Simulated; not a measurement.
Ra3+, configuration [Hg] 6p5. All-electron calculation, Dirac Kohn-Sham, PBE, spin-unpolarised, spherical densities, point nucleus; open shells are shared between the two j in proportion to 2j + 1. Program: a radial shooting solver on a logarithmic mesh with Libxc functionals. Some entries of the table are withheld. Estimate them.

orbital     occ.  eigenvalue (eV)  r(max) (bohr)
1s1/2          2        -104048.1       0.008768
2s1/2          2              (1)        0.05186
2p1/2          2        -18407.38        0.03743
2p3/2          4        -15330.68        0.04586
3s1/2          2        -4760.456         0.1461
3p1/2          2        -4437.512         0.1356
3p3/2          4        -3737.119         0.1525
3d3/2          4        -3219.252         0.1177
3d5/2          6        -3074.098         0.1223
4s1/2          2              (2)         0.3264
4p1/2          2              (3)         0.3229
4p3/2          4              (4)         0.3561
4d3/2          4              (5)            (6)
4d5/2          6              (7)            (8)
4f5/2          6        -300.4723         0.3059
4f7/2          8        -292.2415         0.3103
5s1/2          2        -265.8733         0.6896
5p1/2          2        -212.6711         0.7142
5p3/2          4        -173.5409         0.7867
5d3/2          4         -96.4868         0.8674
5d5/2          6         -90.9145         0.8924
6s1/2          2         -58.1387          1.511
6p1/2    1.66667         -43.5841          1.667
6p3/2    3.33333         -37.3393          1.855

Answer. 
(1) 2s1/2 eigenvalue (eV): -19121.14
(2) 4s1/2 eigenvalue (eV): -1186.253
(3) 4p1/2 eigenvalue (eV): -1042.998
(4) 4p3/2 eigenvalue (eV): -864.6940
(5) 4d3/2 eigenvalue (eV): -634.6548
(6) 4d3/2 r(max) (bohr): 0.3450
(7) 4d5/2 eigenvalue (eV): -601.5522
(8) 4d5/2 r(max) (bohr): 0.3548

Cost: the calculation behind this took 0.25 s (wall time) on one thread (processor not recorded).
